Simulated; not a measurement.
CH4B2O, SMILES `B1CBO1`, relaxed with RKS PBE-D4/def2-SVP in the Gaussian-basis code of the program from a rough embedded geometry. The force threshold is 0.03 eV/Å; the program also tests the step.

Total charge 0; spin multiplicity 1.

Start:

```xyz
8

B     0.656   -0.425   -0.854
C    -0.430   -0.464    0.188
B    -0.393    1.105    0.278
O     0.418    0.971   -0.869
H     1.704   -1.078   -0.913
H    -0.117   -0.971    1.133
H    -1.408   -0.873   -0.221
H    -0.431    1.735    1.258
```

```csv
step,energy (eV),largest force (eV/Å),largest move (Å)
1,-4491.6987,5.450,0.000
2,-4493.5968,1.073,0.195
3,-4493.7496,0.740,0.091
4,-4493.7806,0.703,0.080
5,-4493.8126,0.509,0.108
6,-4493.8213,0.227,0.030
7,-4493.8237,0.049,0.011
8,-4493.8239,0.046,0.013
9,-4493.8240,0.021,0.003
```

End:

```xyz
8

B     0.698   -0.323   -0.688
C    -0.449   -0.613    0.361
B    -0.255    0.956    0.295
O     0.407    1.030   -0.945
H     1.708   -0.863   -1.093
H    -0.383   -1.252    1.257
H    -1.366   -0.846   -0.225
H    -0.360    1.910    1.039
```

Hardware: 2 threads of an Arm Neoverse V1 on a shared host. Wall time 11 s, peak host memory 0.13 GiB.
